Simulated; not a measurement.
Results of a calculation; reference values are marked as such.
Am62+, configuration [Ar] 3d10 4s2 4p3.

Code: a radial shooting solver on a logarithmic mesh with Libxc functionals. Model: Dirac Kohn-Sham, PBE, spin-unpolarised, spherical densities, finite nucleus; open shells are shared between the two j in proportion to 2j + 1; Fermi nuclear charge, rms radius 5.9048 fm.

Energy parts (eV):
| part | energy |
|---|---|
| total | -740766.42 |
| kinetic | 941441.21 |
| electron-nucleus | -1793739.43 |
| Hartree | 121219.81 |
| exchange-correlation | -9688.01 |

Orbitals (lengths in bohr, moments of r in powers of bohr; <r^-3> diverges for s and p1/2; r(max) is where P^2 peaks):
1s1/2: occ. 2; eigenvalue (eV) -128899.9; r(max) 0.007664
2s1/2: occ. 2; eigenvalue (eV) -27421.48; r(max) 0.04619
2p1/2: occ. 2; eigenvalue (eV) -26646.63; r(max) 0.03263
2p3/2: occ. 4; eigenvalue (eV) -22136.52; r(max) 0.04193; <r^-3> 39910
3s1/2: occ. 2; eigenvalue (eV) -9622.156; r(max) 0.1295
3p1/2: occ. 2; eigenvalue (eV) -9275.504; r(max) 0.1195
3p3/2: occ. 4; eigenvalue (eV) -8185.456; r(max) 0.1373; <r^-3> 10520
3d3/2: occ. 4; eigenvalue (eV) -7652.968; r(max) 0.1050; <r^-3> 1883
3d5/2: occ. 6; eigenvalue (eV) -7432.100; r(max) 0.1096; <r^-3> 1424
4s1/2: occ. 2; eigenvalue (eV) -4694.532; r(max) 0.2726
4p1/2: occ. 1; eigenvalue (eV) -4540.207; r(max) 0.2664
4p3/2: occ. 2; eigenvalue (eV) -4161.945; r(max) 0.2937; <r^-3> 3811
4d3/2: occ. 0; eigenvalue (eV) -3931.837; r(max) 0.2754; <r^-3> 687.6
4d5/2: occ. 0; eigenvalue (eV) -3853.899; r(max) 0.2825; <r^-3> 511.9
4f5/2: occ. 0; eigenvalue (eV) -3599.876; r(max) 0.2246; <r^-3> 144.8
4f7/2: occ. 0; eigenvalue (eV) -3574.282; r(max) 0.2275; <r^-3> 136.0
5s1/2: occ. 0; eigenvalue (eV) -2774.273; r(max) 0.4784
5p1/2: occ. 0; eigenvalue (eV) -2698.399; r(max) 0.4765
5p3/2: occ. 0; eigenvalue (eV) -2523.635; r(max) 0.5129; <r^-3> 1799

The highest occupied level is 4p3/2 at -4161.9 eV. The electron density at the nucleus is 7.89e+06 e/bohr^3. For comparison, the ionisation energy in NIST's Atomic Spectra Database is 4191 eV (theoretical). In exact Kohn-Sham theory the highest level is minus the ionisation energy; the functional's error, spin-orbit coupling or QED terms that a run lacks, the filling of open shells and the uncertainty of a tabulated value can all part the two. Summed over all electrons, <r^2> = 0.8511 bohr^2, which gives a Langevin (diamagnetic) susceptibility term of -0.674 x 10^-6 cm^3/mol.

Beside tabulated values, note that spin-unpolarised runs miss the spin-polarisation part of the exchange energy of open shells.

The run behind this took 0.12 s of wall time on one thread (processor not recorded).
